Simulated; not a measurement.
Bh I, 107 electrons, occupied as [Rn] 5f14 6d5 7s2. Calculated with a radial shooting solver on a logarithmic mesh with Libxc functionals: scalar-relativistic Kohn-Sham, PBE, spin-polarised, spherical densities, finite nucleus; open shells are filled with parallel spins first (spin-orbit coupling, left out, can overturn this in heavy ions); Fermi nuclear charge, rms radius 5.97 fm (estimated from 0.836 A^(1/3) + 0.57 fm).

Radial electron density D(r) = 4 pi r^2 rho(r):

```
   r/bohr * D(r) (the largest magnitude, 221, reaches the edge; | marks zero)
 0.001661 |                    *
 0.001949 |                       *
 0.002288 |                          *
 0.002663 |                              *
 0.003125 |                                 *
 0.003668 |                                    *
 0.004304 |                                      *
 0.005011 |                                       *
  0.00588 |                                        *
   0.0069 |                                        *
 0.008097 |                                      *
 0.009427 |                                     *
  0.01106 |                                   *
  0.01298 |                                  *
  0.01523 |                                  *
  0.01788 |                                     *
  0.02081 |                                          *
  0.02442 |                                               *
  0.02866 |                                                    *
  0.03363 |                                                      *
  0.03916 |                                                    *
  0.04595 |                                                *
  0.05392 |                                           *
  0.06328 |                                           *
  0.07367 |                                               *
  0.08645 |                                                    *
   0.1014 |                                                     *
    0.119 |                                                *
   0.1386 |                                        *
   0.1626 |                                   *
   0.1909 |                                     *
    0.224 |                                         *
   0.2607 |                                      *
    0.306 |                             *
   0.3591 |                   *
   0.4214 |               *
   0.4945 |               *
   0.5757 |               *
   0.6756 |             *
   0.7928 |         *
   0.9303 |       *
    1.083 |     *
    1.271 |   *
    1.492 |  *
     1.75 | *
    2.038 |*
    2.391 |*
    2.806 |*
    3.293 *
    3.834 *
    4.499 *
    5.279 *
    6.195 *
    7.212 *
    8.464 *
    9.932 *
```

D(r) has 5 maxima, at r = 0.00602, 0.0336, 0.0967, 0.229, 0.527 bohr, and minima at 0.0133, 0.0594, 0.165, 0.446 bohr, inside which lie 1.78, 10.57, 30.20, 62.93 electrons.

Time and hardware: the run behind this took 0.36 s (wall time) on one thread (processor not recorded).
